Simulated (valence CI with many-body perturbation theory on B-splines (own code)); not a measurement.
# Mc⁷⁶⁺: what the settings do

Computed by valence CI with perturbative core correlation (CI+MBPT): three valence electrons over a frozen Dirac-Fock core [Kr], radial functions for each j: 6 s, 6 p, 5 d, 5 f, 1 g, with the one-electron correlation potential Σ1 (screened to all orders), the two-electron term Σ2, the three-electron term Σ3, Breit, model QED; selected single and double excitations, second order for the rest, scaled by the run's own slope (own B-spline code, finite nucleus).

The last digits are not significant, and no measured levels were compared; by estimate large intervals hold to a few tenths of a per cent, small ones and those within an open d or f shell to about a per cent. The list stops below the first excitations out of the core. Only levels of the ground parity were solved; by the run's estimate the other parity begins above the list, which can be wrong where configurations are misplaced. The start configuration was taken from a lighter ion of the sequence.

The reference run has the lowest level (4d3/2^3) J=3/2 and an ionisation energy of 6136.83 eV. Its largest variational space holds 2170 state functions.

Levels are named by their leading jj configuration (3d3/2^4 stands for four electrons in 3d with j = 3/2), which in mixed levels can hold well under half, so a name can repeat and another be missing. Letters in brackets count levels of one name in rising energy.

Changed runs:
A. scale of Σ1 1 → 0; scale of Σ2 1 → 0; three-electron term on → off; highest l in the core sums 6 → 5
B. box radius (bohr) 1.9393 → 1.55; scale of Σ1 1 → 1.1
C. averaging of valence orbitals over low configurations on → off
D. Davidson tolerance 2e-05 → 0.03 (bad on purpose)

Excitation energies of the reference run in cm⁻¹, and shifts in cm⁻¹:

```tsv
Level	Reference	A	B	C	D
(4d3/2^2 4d5/2) J=5/2 [a]	1421630	-4826	+276	+48	0
(4d3/2^2 4d5/2) J=3/2	1452250	-4691	+276	+22	0
(4d3/2^2 4d5/2) J=9/2	1480260	-1724	+276	+10	0
(4d3/2^2 4d5/2) J=1/2	1485900	-4272	+276	-3.0	0
(4d3/2^2 4d5/2) J=7/2	1485900	-2234	+277	+8.0	0
(4d3/2^2 4d5/2) J=5/2 [b]	1631620	-919	+278	-70	+0.1
Ionisation energy (eV)	6136.83	-5.64	+0.34	+0.013	0
```

Timing: 5 timed runs behind this needed 22 to 24 s of wall time each (median 23 s), on one thread of Arm Neoverse V2. The hosts were shared with other jobs, which can slow a run.
